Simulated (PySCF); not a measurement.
All of these have the formula C2H10FNSi2. The calculation used TDDFT CAM-B3LYP/def2-SVPD, vertical, gas phase, core orbitals frozen in the response in PySCF. Geometries: GFN2-xTB; one conformer of each isolated species. Triplets are in the Tamm–Dancoff approximation. 'Strongest' means the level of largest summed f among the lowest 8 singlets; it needn't be the same kind of state in each.

**Question.** Rank by computed lowest singlet excitation energy, highest first.
A. `CN[Si@@](C)(F)[SiH3]`
B. `[SiH3][Si@@H](F)N(C)C`
C. `[SiH3]N(C)[Si@H](C)F`
D. `C[C@@H]([SiH3])N[SiH2]F`
E. `C([Si@H]([SiH2]N)C)F`

**Answer.** C (6.52 eV), A (6.38 eV), E (5.87 eV), D (5.55 eV), B (5.39 eV).

| SMILES | S1 (eV) | T1 (eV) | first f ≥ 0.01 (nm) | LUMO (eV) | f (S1) | strongest (eV) | S1 mainly |
| --- | --- | --- | --- | --- | --- | --- | --- |
| CN([SiH3])[Si@H](C)F | 6.52 | 6.26 | 170 | 1.10 | 0.000 | 8.02 | H→L (55%) |
| CN[Si@@](C)(F)[SiH3] | 6.38 | 6.08 | 176 | 0.99 | 0.005 | 7.06 | H→L+1 (67%) |
| C[Si@H](CF)[SiH2]N | 5.87 | 5.49 | 175 | 0.57 | 0.005 | 7.07 | H→L (94%) |
| C[C@@H]([SiH3])N[SiH2]F | 5.55 | 5.35 | 170 | 0.80 | 0.007 | 7.28 | H→L (90%) |
| CN(C)[Si@H](F)[SiH3] | 5.39 | 5.02 | 230 | 0.66 | 0.014 | 7.20 | H→L (92%) |

H and L stand for HOMO and LUMO.

- `CN([SiH3])[Si@H](C)F`: Löwdin shares by element: HOMO nitrogen 55%, silicon 15%, carbon 10% or more (atoms not listed hold the other 20%); LUMO silicon 44%, carbon 16% (atoms not listed hold the other 40%).
- `CN[Si@@](C)(F)[SiH3]`: Löwdin shares by element: HOMO nitrogen 60%, carbon 13% or more, silicon 6% or more, hydrogen 6% or more; LUMO silicon 39%, carbon 13% or more, hydrogen 7% or more (atoms not listed hold the other 41%).
- `C[Si@H](CF)[SiH2]N`: Löwdin shares by element: HOMO nitrogen 49%, silicon 24%, hydrogen 12% or more (atoms not listed hold the other 16%); LUMO silicon 45%, nitrogen 10%, hydrogen 8% or more (atoms not listed hold the other 37%).
- `C[C@@H]([SiH3])N[SiH2]F`: Löwdin shares by element: HOMO nitrogen 48%, silicon 18%, carbon 14% or more (atoms not listed hold the other 21%); LUMO silicon 34%, hydrogen 18% or more (atoms not listed hold the other 49%).
- `CN(C)[Si@H](F)[SiH3]`: Löwdin shares by element: HOMO nitrogen 53%, carbon 17%, silicon 8% or more (atoms not listed hold the other 22%); LUMO silicon 54%, hydrogen 8% or more, fluorine 7% (atoms not listed hold the other 31%).

Without π bonds the low states are Rydberg-like; a valence basis with one diffuse set may place them up to an eV too high.

Cost: 5 timed runs behind this (TDDFT CAM-B3LYP/def2-SVPD; inputs of 16 atoms) took 56 to 81 s of wall time each (median 79 s), on one thread of Arm Neoverse N1 or Arm Neoverse V1. The hosts were shared, so the times are rough.
